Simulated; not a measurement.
The protactinium ion Pa16+, configuration [Xe] 4f14 5d7 (the NIST ground configuration). Calculated with a radial shooting solver on a logarithmic mesh with Libxc functionals: scalar-relativistic Kohn-Sham, r2SCAN, spin-polarised, spherical densities, finite nucleus; open shells are filled with parallel spins first (spin-orbit coupling, left out, can overturn this in heavy ions); meta-GGA in the generalised Kohn-Sham scheme; Fermi nuclear charge, rms radius 5.6995 fm.

Radial electron density D(r) = 4 pi r^2 rho(r):

```
   r/bohr * D(r) (the largest magnitude, 176, reaches the edge; | marks zero)
 0.002422 |                  *
 0.003179 |                        *
  0.00414 |                             *
 0.005434 |                                   *
 0.007075 |                                       *
 0.009287 |                                        *
  0.01219 |                                      *
  0.01587 |                                   *
  0.02083 |                                    *
  0.02713 |                                           *
  0.03561 |                                                    *
  0.04674 |                                                      *
  0.06086 |                                               *
  0.07989 |                                           *
   0.1049 |                                                  *
   0.1365 |                                                  *
   0.1792 |                                   *
   0.2334 |                                *
   0.3063 |                                     *
   0.4021 |                          *
   0.5236 |             *
   0.6872 |          *
    0.902 |     *
    1.175 | *
    1.542 *
    2.007 *
    2.635 *
```

D(r) has 4 maxima, at r = 0.00878, 0.0428, 0.120, 0.299 bohr, and minima at 0.0176, 0.0761, 0.214 bohr, inside which lie 1.85, 10.87, 30.20 electrons.

The run behind this took 0.22 s of wall time on one thread (processor not recorded).
